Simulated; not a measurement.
Results of a calculation; reference values are marked as such.
Dispersion coefficients C6 (hartree bohr^6) between ground-configuration atoms and ions, from the Casimir-Polder integral (3/pi) of alpha_A(iw) alpha_B(iw). Code: a radial shooting solver on a logarithmic mesh with Libxc functionals. Model: non-relativistic Kohn-Sham, PBE, spin-polarised, spherical densities, point nucleus; open shells are filled with parallel spins first (spin-orbit coupling, left out, can overturn this in heavy ions). Response by self-consistent Sternheimer equations with the Hartree and adiabatic LDA kernel. For heavy and open-shell atoms this level of theory can miss by tens of per cent.

\begin{tabular}{lrrrrrr}
C6 & F+ & Au & Ir & H & Au+ & O \\ \hline
F+ & 3.532 &  &  &  &  &  \\
Au & 34.48 & 519.5 &  &  &  &  \\
Ir & 41.55 & 646.3 & 807.0 &  &  &  \\
H & 4.595 & 65.39 & 81.70 & 8.668 &  &  \\
Au+ & 17.75 & 195.1 & 238.4 & 26.04 & 92.44 &  \\
O & 7.721 & 89.39 & 109.8 & 12.00 & 40.96 & 18.34 \\
\end{tabular}

Static polarisabilities (bohr^3): F+ ([He] 2s2 2p4) 1.890, Au ([Xe] 4f14 5d10 6s1) 58.94, Ir ([Xe] 4f14 5d7 6s2) 71.58, H (1s1) 5.620, Au+ ([Xe] 4f14 5d10) 12.69, O ([He] 2s2 2p4) 6.097. The combination rule 2 Ca Cb / ((alpha_b/alpha_a) Ca + (alpha_a/alpha_b) Cb) gives 104.2 for O-Ir, against 109.8 from the integral.

Time and hardware: 6 timed runs behind this needed 0.09 to 2.2 s of wall time each (median 1.1 s), on one thread (processor not recorded).
